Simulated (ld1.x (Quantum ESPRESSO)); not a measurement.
tungsten: what ld1.x (Quantum ESPRESSO) 7.5 does with a changed input

Command:

```bash
ld1.x < W.in > W.out
```

Input:

```
&input
   title='W', zed=74., rel=1, dft='PBE', iswitch=3,
   config='[Xe] 4f14 5d4 6s2 6p0',
   nld=3, rlderiv=2.95, eminld=-8.0, emaxld=5.0, deld=0.04
 /
 &inputp
   pseudotype=5, lpaw=.true., tm=.true., lloc=-1, rcloc=1.80,
   nlcc=.true., new_core_ps=.true., rcore=0.90,
   which_augfun='PSQ', rmatch_augfun_nc=.true.,
   file_pseudopw='W.UPF', file_wfcaegen='ae.wfc', file_wfcncgen='nc.wfc', file_beta='beta', file_chi='chi', file_wfcusgen='us.wfc'
 /
6
5S  1  0   2.00   0.00  1.55  1.90  0.0
6S  2  0   2.00   0.00  1.55  1.90  0.0
5P  2  1   6.00   0.00  1.75  2.20  0.0
6P  3  1   0.00   0.00  1.75  2.20  0.0
5D  3  2   4.00   0.00  2.05  2.70  0.0
5D  3  2   0.00   0.15  2.05  2.70  0.0
 &test
   configts(1)='5s2 5p6 5d4 6s2 6p0'
 /
```

Output:

```
Program LD1 v.7.5

 %%%%%%%%%%%%%%%%%%%%%%%%%%%%%%%%%%%%%%%%%%%%%%%%%%%%%%%%%%%%%%%%%%%%%%%%%%%%%%
     Error in routine ld1_readin (1):
     specify correct pseudotype
 %%%%%%%%%%%%%%%%%%%%%%%%%%%%%%%%%%%%%%%%%%%%%%%%%%%%%%%%%%%%%%%%%%%%%%%%%%%%%%

     stopping ...
```

Problem. This input was made by a single change from one that runs to its end. What was changed?

Solution. The change: pseudotype changed from 3 to 5. The program refuses the input: "ld1_readin: specify correct pseudotype".
